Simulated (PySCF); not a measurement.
# Electron correlation in Cf⁶³⁺ (californium, charge +63)

Starting occupation: [Ar] 3d10 4s2 4p5, 4p1/2 with m_j = +1/2, 4p3/2 with m_j = -3/2, -1/2, +1/2, +3/2. Computed with PySCF 2.14 in an even-tempered Gaussian basis (15 s from 12 bohr⁻², ratio 2.8; 14 p from 15 bohr⁻², ratio 2.8; 8 d from 27 bohr⁻², ratio 2.8; 4 f from 66 bohr⁻², ratio 3), with X2C-1e with screened-nucleus spin-orbit coupling, Gaussian nucleus. Frozen: [Ne]; 25 electrons correlated; the 70 highest virtual spinors left out.

MP2 pair energies summed by pair of shells (mhartree):

```json
{"pair": "3d3/2-3d5/2", "energy": "-184.81", "share (%)": "16.9"}
{"pair": "3d5/2-3d5/2", "energy": "-130.79", "share (%)": "12.0"}
{"pair": "4p3/2-4p3/2", "energy": "-97.37", "share (%)": "8.9"}
{"pair": "3d5/2-4p3/2", "energy": "-72.92", "share (%)": "6.7"}
{"pair": "3d3/2-3d3/2", "energy": "-57.42", "share (%)": "5.3"}
{"pair": "3d5/2-3p3/2", "energy": "-52.81", "share (%)": "4.8"}
{"pair": "3d3/2-4p3/2", "energy": "-46.97", "share (%)": "4.3"}
{"pair": "4p1/2-4p3/2", "energy": "-41.81", "share (%)": "3.8"}
{"pair": "4p3/2-4s1/2", "energy": "-38.45", "share (%)": "3.5"}
{"pair": "3d3/2-3p3/2", "energy": "-36.74", "share (%)": "3.4"}
{"pair": "3d5/2-3p1/2", "energy": "-27.92", "share (%)": "2.6"}
{"pair": "3d5/2-4s1/2", "energy": "-27.38", "share (%)": "2.5"}
{"pair": "3d5/2-4p1/2", "energy": "-23.51", "share (%)": "2.2"}
{"pair": "3p1/2-3p3/2", "energy": "-21.60", "share (%)": "2.0"}
{"pair": "3d5/2-3s1/2", "energy": "-21.37", "share (%)": "2.0"}
{"pair": "3p3/2-4p3/2", "energy": "-21.10", "share (%)": "1.9"}
{"pair": "3p3/2-3p3/2", "energy": "-20.68", "share (%)": "1.9"}
{"pair": "3d3/2-3p1/2", "energy": "-18.67", "share (%)": "1.7"}
{"pair": "3d3/2-4s1/2", "energy": "-18.28", "share (%)": "1.7"}
{"pair": "3d3/2-3s1/2", "energy": "-15.04", "share (%)": "1.4"}
{"pair": "3d3/2-4p1/2", "energy": "-14.96", "share (%)": "1.4"}
{"pair": "4p1/2-4s1/2", "energy": "-14.80", "share (%)": "1.4"}
{"pair": "3p3/2-4s1/2", "energy": "-13.07", "share (%)": "1.2"}
{"pair": "3p3/2-3s1/2", "energy": "-10.78", "share (%)": "1.0"}
{"pair": "3p1/2-4p3/2", "energy": "-10.22", "share (%)": "0.9"}
{"pair": "4s1/2-4s1/2", "energy": "-8.84", "share (%)": "0.8"}
{"pair": "3p3/2-4p1/2", "energy": "-7.20", "share (%)": "0.7"}
{"pair": "3p1/2-3s1/2", "energy": "-6.98", "share (%)": "0.6"}
{"pair": "3p1/2-3p1/2", "energy": "-5.99", "share (%)": "0.5"}
{"pair": "3p1/2-4s1/2", "energy": "-5.80", "share (%)": "0.5"}
```

Total MP2 correlation energy: -1091.8 mhartree.

At this charge the one-electron X2C treatment keeps the bare 1/r₁₂, with no two-electron picture change or Breit term. The effect here is smaller than on the frozen 1s shell.
